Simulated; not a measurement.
## Which method gave which barrier?

Saddle point of C$_{2}$H$_{8}$AlFO, closed shell (C₂H₆AlF ([CH3][Al]([CH3])[F]) + H₂O → CH₄AlFO ([CH3][Al]([OH])[F]) + CH₄; bonds formed: C2–H5; dative contacts that become bonds: Al1–O6; bonds broken: Al1–C2, H5–O6), PBE0-D4/def2-TZVP structure:

Al1  (-0.617, -0.181, 0.093)
C2  (1.349, -0.273, 0.854)
C3  (-0.726, -0.214, -1.840)
F4  (-1.604, -1.167, 1.003)
H5  (0.421, 0.846, 1.137)
O6  (-0.581, 1.471, 0.947)
H7  (2.052, -0.048, 0.050)
H8  (1.824, 0.019, 1.797)
H9  (1.259, -1.365, 0.940)
H10  (-0.116, 0.571, -2.295)
H11  (-1.757, -0.071, -2.179)
H12  (-0.387, -1.172, -2.246)
H13  (-1.116, 1.585, 1.738)
(Å)

Basis: def2-TZVPP, with def2-QZVPP for the basis limit; cores frozen in the correlated methods. B3LYP uses VWN-RPA correlation. Extrapolation: Hartree–Fock as exp(−7.88 √X), correlation as X^−2.97. Four methods, as single points on the PBE0-D4 structures, gave these electronic barriers from the start structure: 0.572, 0.766, 0.926, 1.265 eV.

Q: The methods were, in alphabetical order, B3LYP-D4, BHLYP-D4, HF, PBE-D4. Which gave which? (Judge from chemistry; the calculation decides.)

A: By the calculation: PBE-D4 0.572; B3LYP-D4 0.766; BHLYP-D4 0.926; HF 1.265 eV. For comparison, CCSD(T) at an estimated basis limit (MP2 extrapolated from triple and quadruple zeta, plus CCSD(T) − MP2 in triple zeta) gives 0.838 eV.

The T1 diagnostic stays at or below 0.012.

The step is the kind of ligand exchange by which a precursor binds to a hydroxyl group, or is hydrolysed, in atomic layer deposition of oxides.

Labels in which every atom is bracketed show which atoms are joined, not bond orders.

For scale, one of the runs: CCSD(T)/def2-TZVPP, 278 basis functions, launched by `dft run in.yaml --threads 8 --pin off --events-out ev --progress --plain --max-ram 19148MiB`. Time: 2.7 min of wall clock on 8 CPU threads of an Arm Neoverse V1; the host was shared. Peak host memory: 8 GiB.
